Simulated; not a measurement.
Species: neutral rhenium. Configuration: [Xe] 4f14 5d3.5 6s2 6p1.5 (fractional occupations, a model configuration).

Method: scalar-relativistic Kohn-Sham, PBE, spin-unpolarised, spherical densities, finite nucleus; Fermi nuclear charge, rms radius 5.3698 fm; computed with a radial shooting solver on a logarithmic mesh with Libxc functionals.

Energy parts (hartree):
total: -16689.1251
kinetic: 18435.6845
electron-nucleus: -41289.4476
Hartree: 6494.6802
exchange-correlation: -330.0422

Orbitals (lengths in bohr, moments of r in powers of bohr; r(max) is where P^2 peaks):
orbital,occ.,eigenvalue (hartree),<r^2>,<1/r>,<r>,r(max)
1s,2,-2632.829,0.0004480,88.72,0.01804,0.01124
2s,2,-456.7128,0.006877,20.76,0.07623,0.06453
2p,6,-398.6977,0.005708,18.75,0.06834,0.05303
3s,2,-105.9230,0.04457,7.691,0.1974,0.1820
3p,6,-88.80752,0.04539,7.086,0.1979,0.1803
3d,10,-69.37785,0.03764,6.690,0.1792,0.1469
4s,2,-22.29303,0.2191,3.273,0.4406,0.4126
4p,6,-16.67733,0.2497,2.971,0.4686,0.4330
4d,10,-9.62360,0.2895,2.648,0.5000,0.4432
5s,2,-3.36474,1.196,1.298,1.032,0.9367
5p,6,-1.94989,1.621,1.099,1.197,1.057
4f,14,-1.79430,0.4173,2.165,0.5796,0.4168
5d,3.5,-0.36889,3.719,0.7382,1.772,1.382
6s,2,-0.31614,9.150,0.4475,2.840,2.438
6p,1.5,-0.10586,18.50,0.3164,3.995,3.235

The highest occupied level is 6p at -2.880 eV. The electron density at the nucleus is 1.649e+06 e/bohr^3 (large components only).

The calculation behind this took 0.16 s on one thread (processor not recorded).
